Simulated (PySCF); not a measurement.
Calculation: B3LYP-D3(BJ)/def2-TZVP (PySCF). All species are isolated molecules in the gas phase. One relaxed conformer stands for a flexible species; it need not be the lowest. B3LYP has the VWN-RPA correlation part, as in Gaussian. Excitations are Tamm–Dancoff values on a coarser integration grid. The basis has no diffuse functions, so Rydberg states are missing or too high.

Reference species (SMILES): `OC1BB1` (neutral, multiplicity 1).

| Property | Result |
|---|---|
| S1–T1 gap (TDA) | 1.11 eV |
| HOMO | -6.73 eV |

Changed species: `BCB=O`.

Q: Predict the effect on the S1–T1 gap (TDA) and HOMO.

A: the S1–T1 gap (TDA) falls by 0.47 eV, to 0.64 eV; the HOMO drops by 2.69 eV, to -9.42 eV.
